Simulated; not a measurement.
## Redistribution: C3H8 + C2H4FI → C2H5F + C3H7I

Species: C3H8 `CCC`, singlet; C2H4FI `CC(F)I`, singlet; C2H5F `CCF`, singlet; C3H7I (2-iodopropane) `CC(C)I`, singlet. The partners trade CH3 for F; both sit on C, so the bond types are kept.

Shapes, held fixed at every level: PBE0-D4/def2-TZVP. Programs: an electronic-structure code. The zero-point and thermal change to 298 K, harmonic and unscaled (PBE0-D4/def2-TZVP), is +1.0 kJ/mol.

Question: Estimate ΔH(298 K) of this reaction.

Answer: The highest level, CCSD(T)/def2-TZVPP, gives ΔH(298 K) = -12.5 kJ/mol; the levels span -15.2 to -5.1. The column of differences is taken from that level and isn't an error. No measured value is set beside it here. For atoms past krypton def2 sets carry core potentials with scalar relativity. Correlated rows may include outer-core shells of I, which these sets cover unevenly.

```json
{"level": "HF/def2-TZVPP", "kind": "Hartree–Fock", "ΔH(298 K) (kJ/mol)": "-13.5", "less CCSD(T)/def2-TZVPP": "-1.0"}
{"level": "r2SCAN-D4/def2-TZVPP", "kind": "meta-GGA", "ΔH(298 K) (kJ/mol)": "-5.1", "less CCSD(T)/def2-TZVPP": "+7.4"}
{"level": "BHLYP-D4/def2-TZVPP", "kind": "global hybrid", "ΔH(298 K) (kJ/mol)": "-11.9", "less CCSD(T)/def2-TZVPP": "+0.6"}
{"level": "PBE0-D4/def2-TZVPP", "kind": "global hybrid", "ΔH(298 K) (kJ/mol)": "-7.6", "less CCSD(T)/def2-TZVPP": "+4.9"}
{"level": "MP2/def2-SVP", "kind": "perturbation theory", "ΔH(298 K) (kJ/mol)": "-12.8", "less CCSD(T)/def2-TZVPP": "-0.3"}
{"level": "MP2/def2-TZVPP", "kind": "perturbation theory", "ΔH(298 K) (kJ/mol)": "-15.2", "less CCSD(T)/def2-TZVPP": "-2.7"}
{"level": "CCSD(T)/def2-SVP", "kind": "coupled cluster or CI", "ΔH(298 K) (kJ/mol)": "-11.3", "less CCSD(T)/def2-TZVPP": "+1.2"}
{"level": "CCSD(T)/def2-TZVPP", "kind": "coupled cluster or CI", "ΔH(298 K) (kJ/mol)": "-12.5", "less CCSD(T)/def2-TZVPP": "0.0"}
```

Wall-clock times with 8 to 11 atoms in the input: PBE0-D4/def2-TZVPP single point (4 runs), 1.6 to 3.4 s each; BHLYP-D4/def2-TZVPP single point (4 runs), 1.6 to 4.9 s each; CCSD(T)/def2-SVP single point (4 runs), 0.85 to 7.5 s each; r2SCAN-D4/def2-TZVPP single point (4 runs), 3 to 6.5 s each; CCSD(T)/def2-TZVPP single point (4 runs), 9.5 s to 3.1 min each; PBE0-D4/def2-TZVP vibrational analysis (4 runs), 30 s to 2.4 min each. They ran on 2 to 4 threads of Arm Neoverse V2 (where recorded). Each time covers all that its run computed. Some hosts were shared with other jobs. The program was a development build.
